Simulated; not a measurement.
Worked example: CH2BrCl + C3H4F2 → C2H5Cl + C2HBrF2

Species: CH2BrCl (bromochloromethane) `ClCBr`, singlet; C3H4F2 `C/C(F)=C/F`, singlet; C2H5Cl `CCCl`, singlet; C2HBrF2 `F/C=C(\F)Br`, singlet. The partners trade Br for CH3; both sit on C, so the bond types are kept.

Shapes, held fixed at every level: PBE0-D4/def2-TZVP. Programs: an electronic-structure code. Electronic energies: no zero-point or thermal term.

At CCSD(T)/def2-TZVPP; 1 Eh = 2625.50 kJ/mol:

| species | energy (Eh) |
| --- | --- |
| CH2BrCl | -3071.663206 |
| C3H4F2 | -315.952631 |
| C2H5Cl | -538.804039 |
| C2HBrF2 | -2848.806064 |

**Question.** Work out ΔE of the reaction at this level.

**Answer.** 
1. Products less reactants: (-538.804039) + (-2848.806064) − [(-3071.663206) + (-315.952631)] = 0.005734 Eh = +15.1 kJ/mol.

Other levels give +13.1 (PBE-D4/def2-TZVPP) to +22.2 kJ/mol (HF/def2-TZVPP). No measured value is set beside it here. Relativity is left out for Br. Outer-core shells of Br are correlated, in sets that cover them unevenly.

Timing: 26 timed runs behind this (inputs of 5 to 9 atoms) needed 0.85 s to 4.1 min of wall time each (median 5.2 s), on 2 to 4 threads of Arm Neoverse V1 or Arm Neoverse V2 (where recorded). Some hosts were shared, so the times are rough. The program was a development build.
